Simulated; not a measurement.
Vertical singlet–triplet gap (eV) of eight silicon and germanium compounds: PBE beside CAM-B3LYP, computed with an electronic-structure code for isolated molecules in the bases named; differences from unrounded values. The eight are the first of their class met in an unordered collection, after screening for sound electronic states; none was chosen by its value. Functionals give these values as differences of separate SCF runs (ΔSCF), EOM-CCSD as a root; each molecule has one DFT geometry for both levels.

```
molecule                                               basis  CAM-B3LYP
------------------------------------------------  ----------  ---------
CH4Si, SMILES [SiH2]=C                            def2-TZVPD       2.65
GeF3Br, SMILES [Br][Ge]([F])([F])[F]               def2-SVPD       5.87
B(F)(GeH3)(OH) (BFGeH₄O), SMILES O[B](F)[GeH3]     def2-SVPD       5.88
Si(F)2(Cl)(Me) (CH3ClF2Si), SMILES C[Si](F)(F)Cl   def2-SVPD       8.58
FH₆NOSi₂, SMILES N([Si@@H](F)O)[SiH3]              def2-SVPD       6.58
C₂H₄FNOSi, SMILES O[Si@@H]1C=N[C@@H]1F             def2-SVPD       3.29
CH4ClFOSi, SMILES OC[Si@@H](F)Cl                   def2-SVPD       6.21
CH4F2SSi, SMILES F[Si](S)(F)C                      def2-SVPD       5.97
```

Task: Estimate the PBE values and say how PBE differs from CAM-B3LYP over the set. (An estimate is asked for; the answer gives what the named calculation found.)

Result: 
```csv
molecule,PBE,difference
"CH4Si, SMILES [SiH2]=C",2.72,0.07
"GeF3Br, SMILES [Br][Ge]([F])([F])[F]",5.59,-0.28
"B(F)(GeH3)(OH) (BFGeH₄O), SMILES O[B](F)[GeH3]",5.51,-0.38
"Si(F)2(Cl)(Me) (CH3ClF2Si), SMILES C[Si](F)(F)Cl",7.81,-0.76
"FH₆NOSi₂, SMILES N([Si@@H](F)O)[SiH3]",5.90,-0.68
"C₂H₄FNOSi, SMILES O[Si@@H]1C=N[C@@H]1F",3.09,-0.20
"CH4ClFOSi, SMILES OC[Si@@H](F)Cl",5.45,-0.76
"CH4F2SSi, SMILES F[Si](S)(F)C",5.75,-0.22
```
PBE lies below CAM-B3LYP in 7 and above it in 1 of the eight; the mean signed difference is -0.40 and the largest -0.76 eV.
